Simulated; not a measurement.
All-electron atom: Pa3+ in [Rn] 5f2 (the NIST ground configuration). Method: Dirac Kohn-Sham, Slater X-alpha with alpha = 0.843, spin-unpolarised, spherical densities, finite nucleus; open shells are shared between the two j in proportion to 2j + 1; Fermi nuclear charge, rms radius 5.6995 fm; computed with a radial shooting solver on a logarithmic mesh with Libxc functionals.

X-ray form factor f0, the Fourier transform of the density (f0(0) = 88):

sin(theta)/lambda (1/angstrom)  f0 (electrons)
0.05                                    87.085
0.1                                     84.532
0.15                                    80.830
0.2                                     76.563
0.25                                    72.220
0.3                                     68.103
0.4                                     60.931
0.5                                     54.988
0.6                                     49.881
0.8                                     41.490
1                                       35.075
1.25                                    28.896
1.5                                     24.020
2                                       17.503

The run behind this took 0.24 s (wall time) on one thread (processor not recorded).
